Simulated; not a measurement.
Reaction: BrCl (SMILES ClBr) → Cl (doublet) + Br (doublet) (the Br-Cl bond breaks)
Each species at its own B3LYP-D3(BJ)/def2-TZVP minimum.

Total energies in hartree. UHF or UKS for unpaired electrons; spin-orbit terms are left out. Cores are frozen in correlated methods (noble-gas shells, and filled d and f shells in the p block). No relativity. Spin-orbit terms, left out, reach several kcal/mol for Br and I, and more for heavier atoms.

```csv
species,HF/def2-TZVPP,CCSD(T)/def2-TZVPP,HF/def2-QZVPP,CCSD(T)/def2-QZVPP,CCSDT(Q)/def2-TZVPP
1: BrCl (SMILES ClBr),-3031.90155,-3032.30053,-3031.96505,-3032.40267,-3032.30233
2: Cl (doublet),-459.47685,-459.66464,-459.48954,-459.69535,-459.66548
3: Br (doublet),-2572.39810,-2572.55635,-2572.44770,-2572.62201,-2572.55702
```

Task: Work out the bond dissociation energy (enthalpy at 298 K, B3LYP-D3(BJ) rigid-rotor harmonic-oscillator terms) in kJ/mol: take Hartree-Fock from def2-QZVPP, extrapolate the CCSD(T) correlation energy as X^-3 (X = 3, 4), and add CCSDT(Q) - CCSD(T) in def2-TZVPP. The further terms named in the bracket sum to +0.00016 hartree. 1 hartree = 2625.5 kJ/mol.

Result: 
Species 1: correlation (64·(-0.43762) - 27·(-0.39898))/37 = -0.46582; step -0.00180; E1 = -3031.96505 + (-0.46582) + (-0.00180) = -3032.43267
Species 2: correlation (64·(-0.20581) - 27·(-0.18779))/37 = -0.21896; step -0.00084; E2 = -459.48954 + (-0.21896) + (-0.00084) = -459.70934
Species 3: correlation (64·(-0.17431) - 27·(-0.15825))/37 = -0.18603; step -0.00067; E3 = -2572.44770 + (-0.18603) + (-0.00067) = -2572.63440
-1·E1 +1·E2 +1·E3 +0.00016 = 0.08909 hartree = 233.9 kJ/mol. From measured enthalpies of formation at 298 K: 52.3 kcal/mol (Active Thermochemical Tables 1.112 (ions: stationary electron), as tabulated in the package chemicals). The calculations leave out spin-orbit terms. The composite differs from it by +15.2 kJ/mol; core, relativistic and spin-orbit terms are not in it. The gap has the sign and roughly the size of the missing spin-orbit term: spin-orbit coupling lowers the free ²P atoms, Br most, but hardly the closed-shell molecule, so leaving it out makes the bond too strong.
